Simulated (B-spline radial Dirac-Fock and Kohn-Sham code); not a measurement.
Magnetic form factor of the 4f shell of At³⁶⁺

System: astatine as At³⁶⁺ in the configuration [Kr] 4d10 4f3.

The computed values come from a radial atomic solver: Dirac-Fock orbitals of the configuration average with a finite nucleus. ⟨j_K⟩ is the integral of the 4f radial density with the spherical Bessel function j_K(4πsr), s = sin θ/λ.

Hund's rules give S = 3/2, L = 6, J = 9/2 for 4f3, so g = 0.727, and the dipole approximation is F = ⟨j0⟩ + C₂⟨j2⟩ with C₂ = (2 − g)/g = 1.750.

```csv
s (Å⁻¹),⟨j0⟩,⟨j2⟩,⟨j4⟩,⟨j6⟩,F (dipole)
0,1.0000,0.0000,0.0000,0.0000,1.0000
0.05,0.9975,0.0010,0.0000,0.0000,0.9992
0.1,0.9899,0.0040,0.0000,0.0000,0.9970
0.15,0.9775,0.0090,0.0000,0.0000,0.9932
0.2,0.9604,0.0157,0.0001,0.0000,0.9879
0.25,0.9387,0.0242,0.0002,0.0000,0.9811
0.3,0.9129,0.0342,0.0005,0.0000,0.9727
0.35,0.8833,0.0455,0.0009,0.0000,0.9629
0.4,0.8503,0.0579,0.0014,0.0000,0.9516
0.45,0.8142,0.0712,0.0022,0.0000,0.9388
0.5,0.7757,0.0851,0.0033,0.0001,0.9246
0.6,0.6928,0.1138,0.0064,0.0002,0.8920
0.7,0.6055,0.1421,0.0110,0.0005,0.8542
0.8,0.5174,0.1681,0.0171,0.0011,0.8116
0.9,0.4314,0.1906,0.0247,0.0020,0.7650
1,0.3504,0.2085,0.0336,0.0033,0.7153
1.1,0.2762,0.2212,0.0436,0.0052,0.6633
1.2,0.2100,0.2285,0.0542,0.0077,0.6100
1.4,0.1041,0.2282,0.0756,0.0146,0.5034
1.6,0.0321,0.2116,0.0944,0.0236,0.4023
```

Radial moments of the shell: ⟨r²⟩ = 0.1371, ⟨r⁴⟩ = 0.03010, ⟨r⁶⟩ = 0.009720 in powers of bohr.
